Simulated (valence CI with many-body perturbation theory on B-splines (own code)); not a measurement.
Mc⁸³⁺: electric-dipole lines

Method: configuration interaction combined with many-body perturbation theory (CI+MBPT): four valence electrons over a frozen Dirac-Fock core [Ar] 3d10, a basis of 11 s, 11 p, 10 d, 8 f, 5 g, 2 h functions for each j, with the one-electron correlation potential Σ1, the two-electron term Σ2, the three-electron term Σ3, Breit, model QED; selected CI, second order for the rest, scaled by the run's own slope (own B-spline code, finite nucleus).

The last digits are not significant, and no measured levels were compared; by estimate large intervals hold to a few tenths of a per cent, small ones and those within an open d or f shell to about a per cent. Among the levels kept, up to 480 cm⁻¹ of a level comes from second order outside the variational space, and about a tenth of that is noise between levels of different J, which matters for small intervals. The list stops below the first excitations out of the core. The start configuration was taken from a lighter ion of the sequence.

Lines 51 to 100 of 600 in falling wavelength, among levels below 3366.9 eV, chosen from the strongest by gf and those to the six lowest levels. Wavelengths and rates use the calculated energies. Electric multipoles are in the length gauge, E1 and E2 with the static RPA response of the core. Weak lines are less certain than strong ones. Lines between different terms over intervals too small for the method are left out, as are lines whose strength nearly cancels. Where a level lies close to another of its J and parity, the split of strength between their lines is uncertain. The highest levels of a list are the least certain.

Levels are named by their leading jj configuration (3d3/2^4 stands for four electrons in 3d with j = 3/2), which in mixed levels can hold well under half, so a name can repeat and another be missing. Letters in brackets count levels of one name in rising energy.

```
λ vac (Å)                           Upper                           Lower   A (s⁻¹)  S (a.u.)
    57.84  (4s 4p1/2 4p3/2 4f5/2) J=3 [c]          (4s^2 4d3/2 4d5/2) J=2  4.23e+10  2.83e-02
    57.83  (4s 4p1/2 4p3/2 4d5/2) J=3 [b]          (4s^2 4p3/2 4d5/2) J=2  4.25e+10  2.84e-02
    57.81  (4s 4p1/2 4p3/2 4f5/2) J=4 [b]          (4s^2 4p3/2 4f5/2) J=3  2.09e+10  1.80e-02
    57.76  (4s 4p1/2 4p3/2 4f7/2) J=3 [b]          (4s^2 4p3/2 4f7/2) J=3  4.44e+10  2.95e-02
    57.58       (4p1/2^2 4p3/2 4d3/2) J=2  (4s 4p1/2 4p3/2 4d3/2) J=3 [b]  3.72e+10  1.75e-02
    57.57          (4s 4p1/2^2 4d5/2) J=3          (4s^2 4p1/2 4d5/2) J=2  6.11e+10  4.03e-02
    57.39  (4s 4p1/2 4p3/2 4d3/2) J=3 [c]          (4s^2 4p3/2 4d3/2) J=3  6.58e+10  4.30e-02
    57.39          (4s 4p1/2^2 4f7/2) J=4          (4s^2 4p1/2 4f7/2) J=4  5.07e+10  4.25e-02
    57.34      (4s 4p1/2 4d3/2^2) J=2 [b]              (4s^2 4d3/2^2) J=2  4.79e+10  2.23e-02
    57.27           (4p1/2^2 4p3/2^2) J=2      (4s 4p1/2 4p3/2^2) J=2 [b]  4.43e+10  2.05e-02
    57.15  (4s 4p1/2 4p3/2 4d5/2) J=1 [a]          (4s^2 4p3/2 4d5/2) J=2  3.91e+10  1.08e-02
    57.13           (4p1/2^2 4d3/2^2) J=0      (4s 4p1/2 4d3/2^2) J=1 [b]  1.06e+11  9.74e-03
    57.12          (4s 4p1/2^2 4f7/2) J=4          (4s^2 4p1/2 4f7/2) J=3  8.92e+10  7.39e-02
    57.09       (4p1/2^2 4p3/2 4d5/2) J=3  (4s 4p1/2 4p3/2 4d5/2) J=3 [d]  4.89e+10  3.14e-02
    57.04  (4s 4p1/2 4p3/2 4d5/2) J=1 [c]          (4s^2 4p3/2 4d5/2) J=1  6.15e+10  1.69e-02
    56.98          (4s 4p1/2^2 4p3/2) J=2          (4s^2 4p1/2 4p3/2) J=1  5.06e+10  2.31e-02
    56.58      (4s 4p1/2 4p3/2^2) J=1 [a]              (4s^2 4p3/2^2) J=0  3.78e+10  1.01e-02
    56.56           (4p1/2^2 4d3/2^2) J=0      (4s 4p1/2 4d3/2^2) J=1 [a]  1.33e+11  1.19e-02
    56.48  (4s 4p1/2 4d3/2 4d5/2) J=2 [d]          (4s^2 4d3/2 4d5/2) J=1  2.44e+10  1.09e-02
    56.43       (4p1/2^2 4p3/2 4d3/2) J=0  (4s 4p1/2 4p3/2 4d3/2) J=1 [b]  1.46e+11  1.30e-02
    56.43  (4s 4p1/2 4p3/2 4d5/2) J=2 [c]          (4s^2 4p3/2 4d5/2) J=1  6.26e+10  2.77e-02
    56.38       (4p1/2^2 4p3/2 4d5/2) J=4  (4s 4p1/2 4p3/2 4d5/2) J=4 [b]  3.35e+10  2.66e-02
    56.37       (4p1/2^2 4p3/2 4d3/2) J=2  (4s 4p1/2 4p3/2 4d3/2) J=2 [b]  5.32e+10  2.35e-02
    56.35          (4s 4p1/2^2 4d3/2) J=1          (4s^2 4p1/2 4d3/2) J=2  9.96e+10  2.64e-02
    56.27  (4s 4p1/2 4d3/2 4d5/2) J=4 [c]          (4s^2 4d3/2 4d5/2) J=3  1.82e+10  1.44e-02
    56.23       (4p1/2^2 4p3/2 4d3/2) J=1  (4s 4p1/2 4p3/2 4d3/2) J=1 [c]  7.76e+10  2.04e-02
    56.16          (4s 4p1/2^2 4f5/2) J=2          (4s^2 4p1/2 4f5/2) J=3  1.03e+11  4.52e-02
    56.08  (4s 4p1/2 4p3/2 4f5/2) J=2 [c]          (4s^2 4d3/2 4d5/2) J=2  2.58e+10  1.12e-02
    56.03  (4s 4p1/2 4p3/2 4d5/2) J=2 [b]          (4s^2 4p3/2 4d5/2) J=2  5.44e+10  2.36e-02
    55.97       (4p1/2^2 4p3/2 4d3/2) J=3  (4s 4p1/2 4p3/2 4d3/2) J=3 [c]  8.14e+10  4.93e-02
    55.97       (4p1/2^2 4p3/2 4d3/2) J=1  (4s 4p1/2 4p3/2 4d3/2) J=2 [c]  6.28e+10  1.63e-02
    55.80  (4s 4p1/2 4p3/2 4f5/2) J=2 [c]          (4s^2 4p3/2 4f5/2) J=1  2.15e+10  9.23e-03
    55.77  (4s 4p1/2 4p3/2 4f5/2) J=2 [b]          (4s^2 4p3/2 4f5/2) J=3  3.33e+10  1.42e-02
    55.41          (4s 4p1/2^2 4f7/2) J=3          (4s^2 4p1/2 4f7/2) J=4  1.03e+11  6.05e-02
    55.27          (4s 4p1/2^2 4f5/2) J=3          (4s^2 4p1/2 4f5/2) J=3  6.18e+10  3.60e-02
    55.16          (4s 4p1/2^2 4f7/2) J=3          (4s^2 4p1/2 4f7/2) J=3  3.10e+10  1.80e-02
    54.66       (4p1/2^2 4p3/2 4d5/2) J=1  (4s 4p1/2 4p3/2 4d5/2) J=2 [c]  1.16e+11  2.81e-02
    54.50          (4s 4p1/2^2 4d5/2) J=2          (4s^2 4p1/2 4d5/2) J=3  1.10e+11  4.37e-02
    54.49       (4p1/2^2 4p3/2 4d5/2) J=2  (4s 4p1/2 4p3/2 4d5/2) J=2 [b]  6.98e+10  2.79e-02
    54.37          (4s 4p1/2^2 4d3/2) J=2          (4s^2 4p1/2 4d3/2) J=2  7.38e+10  2.93e-02
    54.28  (4s 4p1/2 4p3/2 4d5/2) J=3 [d]          (4s^2 4p3/2 4d5/2) J=3  6.36e+10  3.51e-02
    54.18  (4s 4p1/2 4p3/2 4f5/2) J=3 [d]      (4s^2 4p3/2 4f5/2) J=4 [b]  6.03e+10  3.31e-02
    54.13           (4p1/2^2 4p3/2^2) J=0      (4s 4p1/2 4p3/2^2) J=1 [b]  1.15e+11  8.98e-03
    54.09       (4p1/2^2 4p3/2 4d5/2) J=1  (4s 4p1/2 4p3/2 4d5/2) J=1 [c]  7.95e+10  1.86e-02
    54.00  (4s 4p1/2 4d3/2 4d5/2) J=3 [c]      (4s^2 4p3/2 4f5/2) J=4 [a]  5.67e+10  3.08e-02
    53.98           (4p1/2^2 4d3/2^2) J=2          (4s 4p1/2 4d3/2^2) J=3  1.33e+11  5.17e-02
    53.87  (4s 4p1/2 4p3/2 4d5/2) J=4 [b]          (4s^2 4p3/2 4d5/2) J=4  4.21e+10  2.92e-02
    53.85          (4s 4p1/2^2 4d5/2) J=2          (4s^2 4p1/2 4d5/2) J=2  3.08e+10  1.18e-02
    53.60  (4s 4p1/2 4p3/2 4d5/2) J=2 [d]          (4s^2 4p3/2 4d5/2) J=3  8.31e+10  3.16e-02
    53.47       (4p1/2^2 4p3/2 4d5/2) J=2  (4s 4p1/2 4p3/2 4d5/2) J=1 [a]  3.84e+10  1.45e-02
```

Time and hardware: the run behind this needed 2.2 min of wall time on one thread of Arm Neoverse V2. The host was shared with other jobs.
